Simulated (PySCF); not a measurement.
Telling isomers of C6H6FN apart by NMR

Relativity neglected, a single conformation, gas phase, one averaged value for each set of equivalent atoms. Geometry: GFN2-xTB; NMR shieldings at PBE0/pcSseg-1/GIAO; PySCF.

Referencing at the same level of theory: $^{1}$H (σ = 31.72 ppm), $^{13}$C (σ = 186.93 ppm) against TMS. Splittings of carbon signals by F and P are missing where no couplings were computed. Where no couplings were computed, multiplicities follow the n + 1 count of equivalent neighbours, and m marks all less simple cases (inequivalent or close neighbours, rings, F or P nearby). Shifts are as computed. Against solution values, carbons near 30 ppm lie about +3 ppm off and those near 130 ppm about +5 ppm (rms about the fit 2.1 ppm; single classes can miss by 10 ppm). Of 1328 compounds with measured shifts, 309 miss one by over three times the rms of a fit or turn the order of signals round; such compounds aren't used in these exercises. Signals without a measured value on file couldn't be tested in this way; 1H shifts scatter by 0.2 ppm about their fit, and single ones miss by 0.5 ppm. OH and NH positions are gas-phase values without hydrogen bonding to other molecules.

(1) Tabulate the signals of `C=C/C(C)=C(/F)C#N`, `Nc1cccc(F)c1`, `C=Cc1cc(F)c[nH]1` and their relative energies.

(2) What is the quickest way to tell C=C/C(C)=C(/F)C#N from Nc1cccc(F)c1?

(3) What is the quickest way to tell C=C/C(C)=C(/F)C#N from C=Cc1cc(F)c[nH]1?

(4) What is the quickest way to tell Nc1cccc(F)c1 from C=Cc1cc(F)c[nH]1?

## Answers

(1) 
| SMILES | carbon types | δC | δH | E rel. (kcal/mol) |
| --- | --- | --- | --- | --- |
| C=C/C(C)=C(/F)C#N | 3×C 1×CH 1×CH2 1×CH3 | 144.3, 143.3, 140.2, 128.5, 116.8, 12.1 | 7.15 (m, 1H), 5.93 (m, 1H), 5.92 (m, 1H), 2.11 (s, 3H) | 43.7 |
| Nc1cccc(F)c1 | 2×C 4×CH | 174.6, 153.8, 136.5, 111.8, 108.9, 103.8 | 7.35 (m, 1H), 6.55 (m, 1H), 6.42 (d, 1H), 6.40 (m, 1H), 3.51 (br s, 2H) | 0.0 |
| C=Cc1cc(F)c[nH]1 | 2×C 3×CH 1×CH2 | 163.6, 133.7, 131.6, 115.7, 105.1, 98.6 | 6.93 (br s, 1H), 6.64 (m, 1H), 6.40 (m, 1H), 6.28 (m, 1H), 5.89 (m, 1H), 5.32 (m, 1H) | 25.6 |

Energies are electronic energies at PBE0/pcSseg-1 on these geometries, without zero-point or thermal terms, each for the one conformer computed, which needn't be the lowest.

(2) Both give the same number of carbon signals, but DEPT or the intensities differ. The first has a terminal =CH2 carbon at 128.5 ppm, the second an aromatic CH at 103.8 ppm. Their most deshielded carbons lie at 144.3 and 174.6 ppm.

(3) Both give the same number of carbon signals, but DEPT or the intensities differ. The first has an allylic methyl carbon (CH3) at 12.1 ppm, the second an aromatic CH at 98.6 ppm. Their most deshielded carbons lie at 144.3 and 163.6 ppm. In the proton spectra the most deshielded non-exchanging signals are 7.15 (m, 1H) and 6.64 (m, 1H).

(4) Both give the same number of carbon signals, but DEPT or the intensities differ. The first has an aromatic carbon bearing fluorine (C) at 174.6 ppm, the second a terminal =CH2 carbon at 115.7 ppm. Their most deshielded carbons lie at 174.6 and 163.6 ppm. In the proton spectra the most deshielded non-exchanging signals are 7.35 (m, 1H) and 6.64 (m, 1H).

Timing: 3 timed runs behind this (PBE0/pcSseg-1 NMR shielding; inputs of 14 atoms) took 16 to 19 s of wall time each, on one thread of various Arm Neoverse and Intel Xeon processors. The hosts were shared with other jobs, which can slow a run.
